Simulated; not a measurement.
Reactions of `C=NB(C)[SiH3]`.

Program: an electronic-structure code. Geometries: PBE0-D4/def2-TZVP. ΔE: electronic, gas phase. CCSD(T)/CBS adds triple-zeta CCSD(T) − MP2 to the extrapolated MP2 energy (def2 sets, frozen cores). This one scheme is used for every species, atoms too. Functionals use def2-TZVPP. Open shells (•) are unrestricted, without spin–orbit coupling. Spin–orbit coupling would lower the free atoms: a little for B, C, Si. One conformer a species, not always the lowest.

```csv
reaction,ωB97M-V (kcal/mol),MP2/CBS(def2) (kcal/mol),B2PLYP (kcal/mol),CCSD(T)/CBS(def2) (kcal/mol)
`C=NB(C)[SiH3]` + `[OH][AlH][SiH3]` → `[SiH3][O][AlH][SiH3]` + `C=NBC`,-28.0,-28.5,-28.7,-27.4
`C=NB(C)[SiH3]` + H–F → `C=NB(F)[SiH3]` + CH₄,-28.2,-25.0,-29.0,-25.9
`C=NB(C)[SiH3]` + `C[O][Al]([OH])[OH]` → `C[O][Al]([OH])[O][SiH3]` + `C=NBC`,-28.2,-28.5,-28.9,-27.5
`C=NB(C)[SiH3]` → `C=NB[SiH3]` + `[CH2]` (triplet),114.3,117.3,111.1,113.6
`C=NB(C)[SiH3]` + H₂ → `C=NB[SiH3]` + CH₄,-6.9,-5.3,-8.3,-6.7
`C=NB(C)[SiH3]` + `BO[SiH2]S` → `BO[SiH2]S[SiH3]` + `C=NBC`,-17.5,-18.9,-16.1,-16.9
`C=NB(C)[SiH3]` → B• + 2 C• + 8 H• + N• + Si•,1155.5,1157.2,1143.1,1147.5
`C=NB(C)[SiH3]` + `NC(O)(F)F` → `CB(O)[SiH3]` + `C=NC(N)(F)F`,-6.0,-6.4,-5.2,-6.6
`C=NB(C)[SiH3]` + H–F → `CB(F)[SiH3]` + `C=N`,-6.1,-2.1,-5.4,-4.4
`C=NB(C)[SiH3]` → `C=NBC` + `[SiH2]`,52.6,58.5,53.1,54.6
```

Largest T1 diagnostic: 0.017, for `C=NB[SiH3]`.

Wall times of runs on species here: PBE0-D4/def2-TZVP vibrational analysis (15 runs), 0.15 s to 3.7 min each. They ran on 2 to 4 threads of various AMD EPYC, Arm Neoverse and Intel Xeon processors (where recorded), plus one NVIDIA H100 GPU for one of the runs. Some shared hosts and GPUs; development build.
